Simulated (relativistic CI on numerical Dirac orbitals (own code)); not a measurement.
One change at a time: Fl LXXIX

Base calculation: Dirac-Coulomb-Breit CI, separate exchange-only KLI orbitals for each configuration, QED by a radiative potential, unscaled Slater integrals.

Configuration list (outside the closed core [Ar] 3d10): 4s²4p⁶, 4s²4p⁵4d, 4s²4p⁵4f, 4s4p⁶4d, 4s4p⁶4f, 4s²4p⁵5s, 4s²4p⁵5p, 4p⁶4d4f, 4s²4p⁵5d, 4s4p⁶5s, 4s²4p⁵5f, 4s²4p⁵5g, 4s4p⁶5p, 4s²4p⁵6s, 4p⁶4f5s, 4s4p⁶5d, 4s²4p⁵6p, 4s4p⁶5f, 4s²4p⁵6d, 4s4p⁶5g, 4s²4p⁵6f, 4p⁶4d², 4p⁵4d³, 4p⁵4d²4f, 4p⁵4d²5s, 4p⁵4d²5p, 4p⁶4f², 4p⁵4d4f², 4p⁵4f³, 4p⁵4f²5s, 4p⁵4f²5p, 4p⁶4d5s, 4p⁵4d4f5s, 4p⁵4d5s², 4p⁵4d5s5p. Double excitations out of closed p, d and f shells are left out; levels of such configurations are missing from the list, as are those of other unlisted configurations, and high levels can miss mixing partners. These lack a partner that the ground configuration has and come out too high: 4s²4p⁵5d, 4s²4p⁵5f, 4s²4p⁵5g, 4s²4p⁵6s, 4s²4p⁵6p.

Variants: (1) Breit term removed. Shifts of the energy above 4s²4p⁶ ¹S0, in eV, for the lowest level and the first level of each name with at least 55 % of one term (blank where a level changes its place among those of its configuration and J or its character, or is not in the variant):

```
        Level     Base    Δ(1)
   4s²4p⁶ ¹S0     0.00    0.00
4s²4p⁵4d ³P°0   300.40   +0.56
4s²4p⁵4d ³P°1   312.18   +0.88
4s²4p⁵4d ³F°4   487.59   +3.93
4s²4p⁵4d ³D°3   501.97   +3.60
4s²4p⁵4d ¹P°1   534.66   +3.54
 4s²4p⁵4f ³D1   844.75   +4.81
 4s²4p⁵4f ³G5   907.92   +7.24
 4s²4p⁵4f ³F4   920.63   +6.89
 4s²4p⁵4f ¹D2   920.96   +6.62
4s²4p⁵4d ³F°2  1346.16  +11.32
  4s4p⁶4d ³D1  1595.28   +4.31
  4s4p⁶4d ³D2  1602.36   +4.60
  4s4p⁶4d ³D3  1773.36   +7.36
  4s4p⁶4d ¹D2  1788.47   +7.02
 4s²4p⁵4f ³G3  1888.31  +15.52
4s²4p⁵5s ³P°2  2001.93   +2.83
4s²4p⁵5s ¹P°1  2006.40   +2.99
 4s4p⁶4f ³F°2  2136.42   +8.49
 4s4p⁶4f ³F°3  2140.42   +8.79
 4s4p⁶4f ³F°4  2194.19  +10.54
 4s4p⁶4f ¹F°3  2201.85  +10.25
```

At this charge energies of transitions that change n are usually good to better than 1 %, and those within a shell (Δn = 0) to a few per cent.

Ionisation energy from the two ground configurations alone: base 6609.82 eV; Breit term removed 6618.83 eV.

LS names give the leading component of a level, which can be under half, so a name can repeat, a term be missing and a line seem to break the LS rules.

Of two timed runs behind this, the shorter took 2.4 s of wall time and the longer 4.7 s, on one thread of Intel Xeon Platinum 8375C (Ice Lake). The hosts were shared with other jobs, which can slow a run.
